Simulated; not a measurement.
Species: Am4+. Configuration: [Xe] 4f14 5d10 5f6 6s1 6p6 (not the ground configuration). Calculated with a radial shooting solver on a logarithmic mesh with Libxc functionals: scalar-relativistic Kohn-Sham, r2SCAN, spin-polarised, spherical densities, finite nucleus; open shells are filled with parallel spins first (spin-orbit coupling, left out, can overturn this in heavy ions); meta-GGA in the generalised Kohn-Sham scheme; Fermi nuclear charge, rms radius 5.9048 fm.

Radial electron density D(r) = 4 pi r^2 rho(r):

| r (bohr) | D(r) (e/bohr) | spin D(r) |
|---|---|---|
| 0.000818 | 20.21 | 0.00439 |
| 0.001091 | 29.13 | 0.00623 |
| 0.001467 | 41.58 | 0.00872 |
| 0.001956 | 57.34 | 0.0117 |
| 0.00263 | 77.13 | 0.0150 |
| 0.003536 | 99.16 | 0.0179 |
| 0.004717 | 119.6 | 0.0192 |
| 0.006342 | 134.6 | 0.0173 |
| 0.008458 | 138.6 | 0.0117 |
| 0.01137 | 131.2 | 0.00389 |
| 0.01517 | 122.0 | 0.000848 |
| 0.02039 | 127.8 | 0.0112 |
| 0.0272 | 156.3 | 0.0320 |
| 0.03657 | 186.0 | 0.0371 |
| 0.04877 | 179.5 | 0.00626 |
| 0.06557 | 151.4 | 0.00811 |
| 0.08746 | 161.7 | 0.168 |
| 0.1176 | 182.2 | 0.501 |
| 0.1581 | 138.4 | 1.04 |
| 0.2108 | 114.8 | 1.64 |
| 0.2835 | 133.6 | 1.14 |
| 0.3781 | 90.95 | 0.0984 |
| 0.5083 | 47.75 | 1.04 |
| 0.678 | 42.21 | 3.80 |
| 0.9115 | 27.43 | 6.38 |
| 1.216 | 15.15 | 6.14 |
| 1.635 | 8.583 | 3.03 |
| 2.18 | 3.046 | 0.692 |
| 2.931 | 0.4413 | 0.0606 |
| 3.909 | 0.02289 | 0.00271 |
| 5.256 | 0.0002785 | 0.0000586 |

D(r) has 4 maxima, at r = 0.00806, 0.0403, 0.114, 0.279 bohr, and minima at 0.0164, 0.0716, 0.199 bohr, inside which lie 1.83, 10.84, 30.21 electrons.

The run behind this took 0.42 s of wall time on one thread (processor not recorded).
